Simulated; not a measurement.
The numbers below are computed, except where a source is named.
Q: The mean radii <r> (bohr) of the occupied orbitals of an atom or ion are listed with their occupations. Code: a radial shooting solver on a logarithmic mesh with Libxc functionals. Model: scalar-relativistic Kohn-Sham, PBE, spin-polarised, spherical densities, finite nucleus; Fermi nuclear charge, rms radius of each element as measured or else 0.836 A^(1/3) + 0.57 fm.

| orbital | occ. | <r> |
|---|---|---|
| 1s up | 1 | 0.01457 |
| 1s down | 1 | 0.01457 |
| 2s up | 1 | 0.06121 |
| 2s down | 1 | 0.06121 |
| 2p up | 3 | 0.05639 |
| 2p down | 3 | 0.05639 |
| 3s up | 1 | 0.1579 |
| 3s down | 1 | 0.1579 |
| 3p up | 3 | 0.1611 |
| 3p down | 3 | 0.1611 |
| 3d up | 5 | 0.1463 |
| 3d down | 5 | 0.1463 |
| 4s up | 1 | 0.3438 |
| 4s down | 1 | 0.3438 |
| 4p up | 3 | 0.3684 |
| 4p down | 3 | 0.3684 |
| 4d up | 5 | 0.3837 |
| 4d down | 5 | 0.3837 |
| 4f up | 7 | 0.3865 |
| 4f down | 7 | 0.3863 |
| 5s up | 1 | 0.7259 |
| 5s down | 1 | 0.7254 |
| 5p up | 3 | 0.8118 |
| 5p down | 3 | 0.8114 |
| 5d up | 5 | 0.9453 |
| 5d down | 4 | 0.9458 |

Name the element and its charge. Open shells, if any, are filled with parallel spins first.

A: Z = 88, radium, charge +11: Ra11+ in [Xe] 4f14 5d9. The 1s radius gives Z: for a bare nucleus <r> = (2 gamma + 1)/(2Z) with gamma = sqrt(1 - (Z/c)^2), 0.01439 bohr for Z = 88, and screening makes it slightly larger (0.01457 here). The occupations add up to 77, and the charge is Z minus that.

The run behind this took 0.28 s (wall time) on one thread (processor not recorded).
